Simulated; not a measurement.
`[CH3][Al]([OH])[CH2]Cl` + H₂Te → `ClC[TeH]` + `[CH3][AlH][OH]`  (substitution at a C–Al bond)

Program: an electronic-structure code. Geometries: PBE0-D4/def2-TZVP. ΔE: electronic, gas phase. CCSD(T)/CBS is the MP2 limit (def2-TZVPP, def2-QZVPP) plus CCSD(T) − MP2 in def2-TZVPP, frozen cores. Functionals use def2-TZVPP. B3LYP here is the variant with VWN-RPA as its local correlation; programs differ in this. Elements past krypton have def2 core potentials. For Te outer-core shells are correlated without core-valence functions, which leaves a few kJ/mol of doubt a bond. Each species was taken in one conformer, which may not be the lowest. Close contacts that the SMILES don't draw, and that count in the energies: Cl···Al 2.60 Å in `[CH3][Al]([OH])[CH2]Cl`.

```
             level  ΔE (kJ/mol)  difference from CCSD(T)/CBS
            PBE-D4         51.0                          4.1
          B3LYP-D4         50.3                          3.4
           ωB97X-V         51.4                          4.5
           ωB97M-V         55.6                          8.7
               PBE         50.2                          3.3
            r2SCAN         58.1                         11.2
              PBE0         52.5                          5.6
             B3LYP         49.5                          2.6
     HF/def2-TZVPP         50.2                          3.3
SCS-MP2/def2-TZVPP         44.4                         -2.5
   CCSD/def2-TZVPP         52.6                          5.7
CCSD(T)/def2-TZVPP         52.5                          5.6
     HF/def2-QZVPP         49.4                          2.5
SCS-MP2/def2-QZVPP         41.6                         -5.3
      HF/CBS(def2)         49.3                          2.4
    CCSD/CBS(def2)         47.0                          0.1
       CCSD(T)/CBS         46.9                            0
```

Largest T1 diagnostic among the species: 0.011.

CCSD(T)/CBS has its own doubt, a few kJ/mol and more with outer-core shells, so smaller differences from it don't rank the levels.

Wall times of runs on species here (3 to 11 atoms): PBE-D4/def2-TZVPP single point (4 runs), 0.3 to 3.1 s each on 2 to 4 threads; CCSD(T)/def2-QZVPP single point, 3 s on 2 threads; wB97X-V/def2-TZVPP single point (4 runs), 0.75 to 10 s each on 2 to 4 threads; B97M-V/def2-TZVPP single point (3 runs), 0.9 to 10 s each on 2 threads; PBE0-D4/def2-TZVP relaxation (4 runs), 1.4 to 28 s each on 2 to 4 threads; PBE0-D4/def2-TZVP vibrational analysis (3 runs), 1.5 to 98 s each on 2 threads. They ran on Arm Neoverse V1 or Intel Xeon Platinum 8488C (where recorded). Some hosts were shared, and the program was a development build.
